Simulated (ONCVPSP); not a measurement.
# Pseudopotential generation for nobelium (No): ONCV, PBE, scalar-relativistic.

ONCVPSP 4.0.1 input, shortened (lines: element, Z, core and valence counts, functional; n l f; lmax; l rc ep ncon nbas qcut; lloc lpopt rc5 dvloc0; l nproj debl; icmod fcfact rcfact), PBE, scalar-relativistic:

```
  No 102.00   13    4        4      upf
    1    0    2.00
    2    0    2.00
    2    1    6.00
    3    0    2.00
    3    1    6.00
    3    2   10.00
    4    0    2.00
    4    1    6.00
    4    2   10.00
    4    3   14.00
    5    0    2.00
    5    1    6.00
    5    2   10.00
    5    3   14.00
    6    0    2.00
    6    1    6.00
    7    0    2.00
    3
    0    2.20    0.00    4    8    4.10
    1    0.70    0.00    4    8   11.00
    2    2.00    0.26    3    7    4.30
    3    1.20    0.00    3    8   16.70
    4    5    0.70    3.00
    0    2    1.80
    1    1    0.50
    2    2    1.00
    3    2    1.40
    3    3.25    1.10
```

All-electron outer shells of the reference configuration (PBE, scalar-relativistic, ld1.x):

```json
{"shell": "6s", "level (eV)": "-64.01", "outermost node (bohr)": "0.64", "outermost maximum (bohr)": "1.09"}
{"shell": "6p", "level (eV)": "-25.60", "outermost node (bohr)": "0.73", "outermost maximum (bohr)": "1.35"}
{"shell": "5f", "level (eV)": "-5.78", "outermost node (bohr)": "0.36", "outermost maximum (bohr)": "0.79"}
{"shell": "7s", "level (eV)": "-4.13", "outermost node (bohr)": "1.45", "outermost maximum (bohr)": "3.12"}
```

(1) Does the generator finish with these settings?

Answers

(1) No. ONCVPSP 4.0.1 stopped with "oncvpsp: lschvkbb ERROR 2 1 100": the bound-state solver with the separable projectors failed. The 6p radius of 0.70 bohr lies inside the outermost node of the all-electron wave at 0.73 bohr.

Cost: the ONCVPSP run behind this lasted 2.3 s of wall time on one thread (processor not recorded).
